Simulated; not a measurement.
Q: Bk4+, configuration [Rn] 5f7. Method: Dirac Kohn-Sham, PBE, spin-unpolarised, spherical densities, finite nucleus; open shells fill j = l - 1/2 first; Fermi nuclear charge, rms radius 5.82 fm (estimated from 0.836 A^(1/3) + 0.57 fm); computed with a radial shooting solver on a logarithmic mesh with Libxc functionals.

Spin-orbit splittings of the eigenvalues, e(l+1/2) - e(l-1/2), with zeta = 2 splitting/(2l+1) and mean radii in bohr:

| shell | occ. | splitting (eV) | zeta (eV) | <r> j=l-1/2 | <r> j=l+1/2 |
|---|---|---|---|---|---|
| 2p | 6 | 4996 | 3331 | 0.04177 | 0.05270 |
| 3p | 6 | 1167 | 778.0 | 0.1271 | 0.1467 |
| 3d | 10 | 229.3 | 91.73 | 0.1260 | 0.1317 |
| 4p | 6 | 312.4 | 208.2 | 0.2909 | 0.3287 |
| 4d | 10 | 56.35 | 22.54 | 0.3234 | 0.3344 |
| 4f | 14 | ? | ? | 0.3189 | 0.3242 |
| 5p | 6 | 78.70 | 52.47 | 0.6215 | 0.7010 |
| 5d | 10 | 11.79 | 4.717 | 0.7710 | 0.7981 |
| 5f | 7 | 1.676 | 0.4789 | 1.105 | 1.131 |
| 6p | 6 | 13.89 | 9.258 | 1.427 | 1.639 |

Estimate the 4f splitting.

A: 15.33 eV (zeta = 4.381 eV).

The calculation behind this took 0.18 s on one thread (processor not recorded).
